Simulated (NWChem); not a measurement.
|  | SMILES | formula | geometry optimised at |
|---|---|---|---|
| A | [OH][Cd][Cl] | CdHOCl | PBE0/def2-SVP |
| B | [Cl][PbH] | PbHCl, singlet | PBE0/def2-SVP |
| C | [Cl][Pb][Cl] | PbCl2, singlet | PBE0/def2-SVP |
| D | [F][Pb][Cl] | PbClF, singlet | PBE0/def2-SVP |

Task: Rank by lowest singlet excitation energy, lowest first, as NWChem gives it at PBE0/def2-SVPD, TDA; def2 core potentials past Kr. Flexible species stand in one conformer each, which need not be the lowest.

Result: B (2.80 eV), C (3.88 eV), D (4.20 eV), A (4.89 eV)
